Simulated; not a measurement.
C3H9Al, singlet: at a first-order saddle point.

Input (in.yaml):

```yaml
crystal:
  periodic: [false, false, false]
  atoms:
    - {symbol: Al, position_ang: [-0.908330, -0.819674, -0.303702]}
    - {symbol: C, position_ang: [0.843504, -0.754165, 0.955314]}
    - {symbol: H, position_ang: [-0.478595, -1.971165, -1.307496]}
    - {symbol: H, position_ang: [-2.147954, -0.877265, 0.687327]}
    - {symbol: C, position_ang: [-0.635179, 1.042699, -1.078352]}
    - {symbol: C, position_ang: [0.369749, 1.029306, -0.067472]}
    - {symbol: H, position_ang: [0.341141, -1.618030, 1.415666]}
    - {symbol: H, position_ang: [1.164693, -0.132671, 1.785107]}
    - {symbol: H, position_ang: [1.703044, -1.121247, 0.399025]}
    - {symbol: H, position_ang: [-0.309968, 0.993227, -2.111434]}
    - {symbol: H, position_ang: [-1.519536, 1.639826, -0.884916]}
    - {symbol: H, position_ang: [1.415719, 1.038326, -0.347504]}
    - {symbol: H, position_ang: [0.161612, 1.550931, 0.858337]}
basis:
  gaussian: {orbitals: def2-TZVPP}
hamiltonian: {xc: lda}
```

Run by:

```bash
dft run in.yaml --threads 4 --pin off --events-out ev --progress --plain --max-ram 9574MiB
```

Output of the program:

```
Functional definition: SPW92
  name "SPW92"
  cite "Dirac, Proc. Camb. Phil. Soc. 26, 376 (1930) doi:10.1017/S0305004100016108"
  cite "Slater, Phys. Rev. 81, 385 (1951) doi:10.1103/PhysRev.81.385"
  cite "Perdew & Wang, Phys. Rev. B 45, 13244 (1992) doi:10.1103/PhysRevB.45.13244"
  exchange = slater_x
  correlation = pw_c
1340 factors; their error is unknown
mean field evaluation 1: about -9778.0918 eV, gradient 8.2e1 eV
mean field evaluation 2: about -9745.4688 eV, gradient 1.3e2 eV
mean field evaluation 4: about -9793.6621 eV, gradient 1.4e1 eV
mean field evaluation 8: about -9794.1341 eV, gradient 7.2e-2 eV
mean field evaluation 16: about -9794.1035 eV, gradient 4.7e-5 eV
mean field -9794.10353552 eV, -359.9266662485 hartree, gradient 4.7e-5 eV, S^2 0.000000; 0 other end points of the search recorded, 0 dependent functions left out
reference -9794.10358070 eV, -359.9266679088 hartree; 20, 20 occupied and 241, 241 virtual orbitals, 1340 factors
Total energy: -9794.10358070 eV, -359.9266679088 hartree
```

The lines “mean field evaluation” count trial sets of orbitals through the whole run, from several starts and some on an approximate energy, so they need not fall steadily or lie above the final value.

The run took about 1.3 s on 4 CPU threads of an Arm Neoverse V2 (shared host).
